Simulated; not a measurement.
Geometry (Å), basis def2-QZVPP:
```xyz
3

Al     0.62124     0.48911     0.56563
Br    -0.25661     1.46931    -1.29899
Br     0.02587    -1.65098     1.08889
```

Output of a run of the program:

```
Functional definition: PBE
integrals: 0.77 GiB planned
1604 factors; integrals over basis functions are off by at most 6.5e-4 eV
mean field: 1.32 GiB planned
mean field evaluation 1: about -146670.1014 eV, gradient 1.3e1 eV
mean field evaluation 2: about -146670.1009 eV, gradient 1.3e1 eV
mean field evaluation 4: about -146670.8524 eV, gradient 5.9e0 eV
mean field evaluation 8: about -146670.9333 eV, gradient 8.7e-2 eV
mean field evaluation 16: about -146670.9334 eV, gradient 6.9e-5 eV
mean field -146670.93338387 eV, -5390.0573847278 hartree, gradient 4.9e-6 eV, S^2 0.752293; 0 other end points of the search recorded, 0 dependent functions left out
33 core orbitals not correlated
reference -146585.68412795 eV, -5386.9245323570 hartree; 9, 8 occupied and 206, 207 virtual orbitals, 1604 factors
Total energy: -146605.07385746 eV, -5387.6370917733 hartree
```

Task: Write an input that produces this run.

Result: This is not unique; one that fits is 
Input:
```yaml
crystal:
  periodic: [false, false, false]
  atoms:
    - {symbol: Al, position_ang: [0.62123616, 0.48910838, 0.56563493]}
    - {symbol: Br, position_ang: [-0.25661372, 1.46930841, -1.29898749]}
    - {symbol: Br, position_ang: [0.02586886, -1.65097724, 1.08889452]}
basis:
  gaussian:
    orbitals: def2-QZVPP.json
hamiltonian:
  xc: pbe
magnetization: {spin_polarized: true, initial_magnetization: 1}
correlation: {method: rpa, electrons: outside_noble_gas}
```
A basis named .json is the Basis Set Exchange file of that set.
